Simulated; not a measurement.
Relaxation of C₉H₁₆B⁻, a doped cluster cut from the lattice of diamond (B on a surface site) with RKS PBE-D4/def2-SVP.

```sh
$ dft run in.yaml --threads 2 --pin off --events-out ev --progress --plain --max-ram 32768MiB --backend cuda --devices 0, --max-vram 18GiB
```

```yaml
crystal:
  periodic: [false, false, false]
  atoms:
    - {symbol: C, position_ang: [0.012150, -1.749540, -0.003070]}
    - {symbol: C, position_ang: [-0.034100, -0.037430, -1.836330]}
    - {symbol: C, position_ang: [-1.751550, 0.002570, -0.005870]}
    - {symbol: C, position_ang: [0.007820, 0.011190, 1.751080]}
    - {symbol: C, position_ang: [-0.035670, 1.834230, 0.030020]}
    - {symbol: C, position_ang: [1.834820, -0.025810, 0.028490]}
    - {symbol: C, position_ang: [-0.881940, -0.887080, -0.893000]}
    - {symbol: C, position_ang: [0.898940, -0.876520, 0.883750]}
    - {symbol: B, position_ang: [0.940670, 0.946550, -0.950490]}
    - {symbol: C, position_ang: [-0.885290, 0.894710, 0.881840]}
    - {symbol: H, position_ang: [0.638080, -2.396250, -0.626890]}
    - {symbol: H, position_ang: [-0.612670, -2.400630, 0.626800]}
    - {symbol: H, position_ang: [0.537700, -0.711210, -2.488570]}
    - {symbol: H, position_ang: [-0.707470, 0.525810, -2.496160]}
    - {symbol: H, position_ang: [-2.400370, -0.625810, 0.622780]}
    - {symbol: H, position_ang: [-2.400890, 0.624110, -0.631050]}
    - {symbol: H, position_ang: [-0.616120, -0.617960, 2.403440]}
    - {symbol: H, position_ang: [0.629840, 0.639310, 2.396850]}
    - {symbol: H, position_ang: [-0.707310, 2.494200, -0.534870]}
    - {symbol: H, position_ang: [0.537570, 2.486390, 0.702210]}
    - {symbol: H, position_ang: [2.492190, -0.698370, -0.538930]}
    - {symbol: H, position_ang: [2.490410, 0.548000, 0.697070]}
    - {symbol: H, position_ang: [-1.550100, -1.561000, -1.466430]}
    - {symbol: H, position_ang: [1.479070, -1.542420, 1.553750]}
    - {symbol: H, position_ang: [1.640300, 1.651970, -1.656450]}
    - {symbol: H, position_ang: [-1.556110, 1.471000, 1.550030]}
basis:
  gaussian: {orbitals: def2-SVP}
total_charge: -1
hamiltonian: {xc: pbe, dispersion: d4}
scf: {lower_state_search: "off"}
output: {orbitals: {seedname: orbitals}}
relax: {f_tol: 0.03, max_steps: 70}
```

It took 9.5 s on 2 threads of AMD EPYC 7R13 on a shared host and a share (18 GiB) of an NVIDIA H100 80GB HBM3, peak host memory 0.87 GiB.

Positions (Å) and forces (eV/Å) at steps 1, 2, 3 of 3:

```xyz
26
step=1 energy=-10251.0686 eV
C     0.012   -1.750   -0.003   -0.079    0.277    0.076
C    -0.034   -0.037   -1.836    0.124    0.132    0.343
C    -1.752    0.003   -0.006    0.286   -0.080    0.071
C     0.008    0.011    1.751   -0.072   -0.080   -0.288
C    -0.036    1.834    0.030    0.123   -0.337   -0.139
C     1.835   -0.026    0.028   -0.341    0.129   -0.129
C    -0.882   -0.887   -0.893   -0.107   -0.118   -0.170
C     0.899   -0.877    0.884    0.173   -0.119    0.104
B     0.941    0.947   -0.950   -0.264   -0.277    0.274
C    -0.885    0.895    0.882   -0.111    0.170    0.112
H     0.638   -2.396   -0.627    0.332   -0.393   -0.330
H    -0.613   -2.401    0.627   -0.273   -0.373    0.277
H     0.538   -0.711   -2.489    0.364   -0.339   -0.393
H    -0.707    0.526   -2.496   -0.346    0.363   -0.395
H    -2.400   -0.626    0.623   -0.370   -0.274    0.278
H    -2.401    0.624   -0.631   -0.396    0.335   -0.337
H    -0.616   -0.618    2.403   -0.279   -0.279    0.373
H     0.630    0.639    2.397    0.339    0.340    0.398
H    -0.707    2.494   -0.535   -0.348    0.396   -0.367
H     0.538    2.486    0.702    0.364    0.402    0.345
H     2.492   -0.698   -0.539    0.392   -0.340   -0.361
H     2.490    0.548    0.697    0.394    0.365    0.344
H    -1.550   -1.561   -1.466   -0.259   -0.260   -0.136
H     1.479   -1.542    1.554    0.139   -0.265    0.265
H     1.640    1.652   -1.656    0.480    0.481   -0.482
H    -1.556    1.471    1.550   -0.265    0.143    0.268
26
step=2 energy=-10251.1952 eV
C     0.011   -1.761   -0.002   -0.005    0.032    0.003
C    -0.035   -0.037   -1.845    0.057    0.045    0.071
C    -1.761    0.001   -0.004    0.025   -0.009    0.006
C     0.007    0.009    1.761   -0.004   -0.007   -0.027
C    -0.038    1.845    0.029    0.060   -0.073   -0.046
C     1.845   -0.027    0.030   -0.076    0.050   -0.053
C    -0.891   -0.897   -0.900   -0.012   -0.011   -0.053
C     0.907   -0.888    0.894    0.054   -0.010    0.009
B     0.945    0.950   -0.953   -0.150   -0.146    0.144
C    -0.894    0.903    0.892   -0.014    0.053    0.006
H     0.643   -2.416   -0.633    0.101   -0.126   -0.101
H    -0.617   -2.427    0.630   -0.080   -0.114    0.081
H     0.552   -0.708   -2.510    0.094   -0.107   -0.118
H    -0.708    0.543   -2.513   -0.108    0.096   -0.115
H    -2.425   -0.629    0.627   -0.114   -0.081    0.082
H    -2.419    0.630   -0.636   -0.127    0.101   -0.102
H    -0.620   -0.621    2.428   -0.084   -0.080    0.115
H     0.637    0.644    2.415    0.104    0.102    0.127
H    -0.710    2.511   -0.554   -0.109    0.114   -0.098
H     0.548    2.512    0.699    0.094    0.122    0.109
H     2.513   -0.698   -0.553    0.117   -0.105   -0.096
H     2.510    0.561    0.699    0.117    0.095    0.109
H    -1.569   -1.580   -1.468   -0.068   -0.067   -0.030
H     1.480   -1.564    1.573    0.030   -0.069    0.070
H     1.661    1.670   -1.675    0.166    0.164   -0.166
H    -1.574    1.473    1.570   -0.069    0.030    0.072
26
step=3 energy=-10251.2093 eV
C     0.012   -1.767   -0.003   -0.005    0.011    0.005
C    -0.035   -0.038   -1.851    0.008    0.009    0.008
C    -1.767    0.003   -0.005    0.011   -0.005    0.005
C     0.009    0.011    1.767   -0.005   -0.006   -0.011
C    -0.038    1.851    0.030    0.008   -0.008   -0.009
C     1.852   -0.028    0.031   -0.007    0.009   -0.008
C    -0.894   -0.900   -0.904   -0.025   -0.026   -0.005
C     0.910   -0.891    0.897    0.006   -0.025    0.025
B     0.944    0.949   -0.951    0.027    0.027   -0.026
C    -0.897    0.906    0.895   -0.025    0.006    0.026
H     0.649   -2.426   -0.638    0.000    0.003    0.000
H    -0.615   -2.441    0.629    0.002    0.004   -0.002
H     0.554   -0.712   -2.521   -0.003    0.004    0.004
H    -0.712    0.547   -2.523    0.004   -0.003    0.004
H    -2.439   -0.628    0.627    0.004    0.002   -0.002
H    -2.428    0.635   -0.641    0.003    0.000    0.000
H    -0.619   -0.620    2.443    0.002    0.002   -0.004
H     0.643    0.649    2.424    0.000    0.000   -0.003
H    -0.715    2.519   -0.559    0.004   -0.004    0.003
H     0.549    2.525    0.702   -0.003   -0.004   -0.004
H     2.524   -0.702   -0.556   -0.004    0.004    0.003
H     2.521    0.564    0.703   -0.004   -0.003   -0.004
H    -1.576   -1.587   -1.468    0.001    0.001    0.000
H     1.480   -1.572    1.581    0.000    0.001   -0.001
H     1.670    1.678   -1.683    0.000    0.000    0.000
H    -1.581    1.473    1.578    0.001    0.000   -0.001
```
